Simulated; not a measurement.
These are the eigenvalues of the occupied orbitals of an atom or ion with whole-number occupations (eV). All-electron calculation, Dirac Kohn-Sham, exchange-only LDA, spin-unpolarised, spherical densities, finite nucleus; Fermi nuclear charge, rms radius of each element as measured or else 0.836 A^(1/3) + 0.57 fm. Program: a radial shooting solver on a logarithmic mesh with Libxc functionals.

orbital  eigenvalue
1s1/2     -205743.7
2s1/2     -42368.28
2p1/2     -41437.51
2p3/2     -28803.71
3s1/2     -11426.25
3p1/2     -10938.60
3p3/2     -7869.924
3d3/2     -7072.729
3d5/2     -6567.027
4s1/2     -3309.669
4p1/2     -3063.659
4p3/2     -2181.401
4d3/2     -1791.486
4d5/2     -1653.429
4f5/2     -1142.424
4f7/2     -1101.432
5s1/2     -884.9093
5p1/2     -772.0907
5p3/2     -513.3922
5d3/2     -347.3676
5d5/2     -311.5100
6s1/2     -174.0948
6p1/2     -131.5543
5f5/2     -113.8715
5f7/2     -105.9241
6p3/2      -73.8616
6d3/2      -23.9598
6d5/2      -18.9745
7s1/2      -17.6826
7p1/2       -8.0944
7p3/2       -2.8105

Which element is it, and in what charge state? The configuration may be excited. Open shells, if any, fill j = l - 1/2 first.

Answer. Z = 115, moscovium, charge 0: Mc in [Rn] 5f14 6d10 7s1 7p4. The list shows which subshells hold electrons but not how many an open one holds; the 1s level, -7560.9 hartree, gives Z - s = 123.0 by -(Z - s)^2/2, which with screening and relativity narrows Z to a few neighbours, and the depths of the outer levels then fix element, charge and occupations together.

The calculation behind this took 0.28 s on one thread (processor not recorded).
